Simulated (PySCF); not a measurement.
# Md³⁺ (mendelevium, charge +3) across methods

[Rn] 5f12, one real determinant. Calculation: PySCF 2.14, in cc-pVTZ-X2C; scalar relativity by spin-free X2C-1e.

| method | E (hartree) | mean ε 6p β (eV) | mean ε 5f α (eV) | mean ε 5f β (eV) | Σ⟨r²⟩ (bohr²) | ⟨S²⟩ |
| --- | --- | --- | --- | --- | --- | --- |
| PBE0 | -35644.09 | -55.792 | -38.666 | -37.345 | 47.35 | 2.001 |
| UHF | -35633.75039 | -60.395 | -45.066 | -43.184 | 47.15 | 2.002 |
| r2SCAN | -35643.75 | -54.506 | -36.411 | -35.164 | 47.36 | 2.001 |
| LDA | -35624.69 | -54.231 | -36.392 | -35.199 | 47.54 | 2.000 |

Estimate the same row for PBE.

E (hartree) = -35645.42; mean ε 6p β (eV) = -53.817; mean ε 5f α (eV) = -36.152; mean ε 5f β (eV) = -34.991; Σ⟨r²⟩ (bohr²) = 47.52; ⟨S²⟩ = 2.001.

⟨L²⟩ = 24.01 against 30 for a pure H term, so this real determinant mixes terms. Spin-orbit coupling, absent here, splits the open shell strongly.

Cost: 5 timed runs behind this needed 3.6 to 38 s of wall time each (median 7.5 s), on 2 threads of Arm Neoverse V2. The hosts were shared with other jobs. Work shared with other runs, such as the integrals, isn't counted.
